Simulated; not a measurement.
A basis-limit estimate, worked out

An elementary step of C₂H₈BNO, closed shell (C₂H₈BNO ([CH3][NH][B]([CH3])[OH]) → CH₃BO ([CH3][B][O]) + CH₅N ([CH3][NH2]) (still joined by a long B–N bond); bonds formed: N2–H5; bonds broken: O4–H5; bonds weakened to dative contacts: B1–N2). “Start” is the structure reached by relaxing down from the saddle towards the reactants; PBE0-D4/def2-TZVP structures. The saddle:

```
atom    x (Å)    y (Å)    z (Å)
  B1  -0.6082   0.6839   0.3820
  N2   0.9174   0.4470   0.0242
  C3   1.4680  -0.9022   0.0522
  O4  -0.4786   1.3881   1.4757
  H5   0.7471   1.1139   1.0733
  C6  -1.8090   0.1277  -0.4485
  H7   1.2569   0.9732  -0.7735
  H8   2.5596  -0.8796   0.0619
  H9   1.1371  -1.4949  -0.8058
 H10   1.1320  -1.4028   0.9623
 H11  -1.8097   0.5343  -1.4657
 H12  -1.7480  -0.9609  -0.5552
 H13  -2.7646   0.3722   0.0171
```

Basis: def2-TZVPP and def2-QZVPP; cores frozen in the correlated methods.

Energies in eV:

| quantity | saddle | start |
| --- | --- | --- |
| Hartree–Fock, triple zeta (X = 3) | -6380.99660 | -6383.52617 |
| Hartree–Fock, quadruple zeta (X = 4) | -6381.29934 | -6383.83713 |
| MP2 correlation, X = 3 | -25.29781 | -24.65749 |
| MP2 correlation, X = 4 | -27.01752 | -26.38430 |
| CCSD(T) correlation, X = 3 | -27.28338 | -26.71891 |

(1) Work out the barrier at the basis limit: extrapolate Hartree–Fock as E(X) = E∞ + A exp(−7.88 √X) and the MP2 correlation as E(X) = E∞ + B X^−2.97 (the exponents that Neese and Valeev fitted for def2-TZVPP and QZVPP), then add CCSD(T) − MP2 in triple zeta.

No T1 diagnostic of these runs exceeds 0.015.

## Answers

(1) Each step is linear, so take the differences first (saddle − start): Hartree–Fock 2.52957 (X = 3) and 2.53779 (X = 4); MP2 correlation -0.64032 and -0.63322; CCSD(T) correlation -0.56447.
Two points give E∞ = E(4) + w [E(4) − E(3)], with w = 1/(exp(7.88 (2 − √3)) − 1) = 0.1377 for Hartree–Fock and w = 1/((4/3)^2.97 − 1) = 0.7407 for the correlation.
Hartree–Fock: 2.53779 + 0.1377 × 0.00822 = 2.5389 eV.
MP2 correlation: -0.63322 + 0.7407 × 0.00710 = -0.6280 eV.
CCSD(T) − MP2: -0.56447 − (-0.64032) = 0.0758 eV.
Sum: 2.5389 + (-0.6280) + 0.0758 = 1.9867 eV, or 45.81 kcal/mol. Plain CCSD(T) in triple zeta gives 1.9651 eV, so the larger basis shifts the result by 0.0216 eV.

Labels in which every atom is bracketed show which atoms are joined, not bond orders.

For scale, one of the runs: CCSD(T)/def2-TZVPP, 267 basis functions, launched by `dft run in.yaml --threads 8 --pin off --events-out ev --progress --plain --max-ram 19148MiB`. Hardware: 8 CPU threads of an Arm Neoverse V1, shared host. Wall time 100 s; peak host memory 7.2 GiB.
